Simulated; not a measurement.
`O=C[SiH]([SiH3])Cl` + NH₃ → `NC=O` + `[SiH3][SiH2]Cl`  (substitution at a C–Si bond)

Isolated molecules relaxed with PBE0-D4/def2-TZVP; ΔE leaves out vibrations. CBS: MP2 limit from def2 TZ/QZ plus the TZ coupled-cluster correction, frozen cores. This one scheme is used for every species. Functionals use def2-TZVPP. B3LYP here is the variant with VWN-RPA as its local correlation; programs differ in this. Each species was taken in one conformer, which may not be the lowest.

```csv
level,ΔE (kcal/mol),difference from CCSD(T)/CBS
PBE-D4,-15.1,-2.9
r2SCAN-D4,-16.1,-3.9
PBE0-D4,-15.8,-3.6
B3LYP-D4,-14.8,-2.6
ωB97X-V,-15.4,-3.2
ωB97M-V,-14.3,-2.1
B2PLYP,-15.2,-3.0
PBE,-16.0,-3.8
r2SCAN,-16.4,-4.2
PBE0,-16.7,-4.5
B3LYP,-16.2,-4.0
HF/def2-TZVPP,-17.6,-5.4
MP2/def2-TZVPP,-13.7,-1.5
SCS-MP2/def2-TZVPP,-13.4,-1.2
CCSD/def2-TZVPP,-13.3,-1.1
CCSD(T)/def2-TZVPP,-12.8,-0.6
HF/def2-QZVPP,-17.5,-5.3
MP2/def2-QZVPP,-13.3,-1.1
SCS-MP2/def2-QZVPP,-13.0,-0.8
HF/CBS(def2),-17.4,-5.2
MP2/CBS(def2),-13.1,-0.9
CCSD/CBS(def2),-12.6,-0.4
CCSD(T)/CBS,-12.2,0
```

Largest T1 diagnostic among the species: 0.016.

The D4 term adds +1.4 kcal/mol with B3LYP and +0.8 kcal/mol with PBE0; it sums over pairs of atoms, weighted by their polarisabilities, and B3LYP, whose exchange is more repulsive, gets the larger term. In def2-TZVPP, CCSD(T) changes the Hartree–Fock value by +4.8 kcal/mol (the triples alone add +0.4 kcal/mol) and MP2 changes it by +3.9 kcal/mol.

CCSD(T)/CBS has its own doubt, a few kJ/mol and more with outer-core shells, so smaller differences from it don't rank the levels.

Wall times of runs on species here (4 to 10 atoms): B97M-V/def2-TZVPP single point (3 runs), 0.85 to 7.5 s each; r2SCAN-D4/def2-TZVPP single point (4 runs), 0.55 to 4.3 s each; PBE0-D4/def2-TZVP vibrational analysis (3 runs), 7 to 69 s each; MP2/def2-QZVPP single point (2 runs), 12 to 18 s each. They ran on 2 to 4 threads of various AMD EPYC and Arm Neoverse processors (where recorded). Some hosts were shared, so the times are rough. The program was a development build.
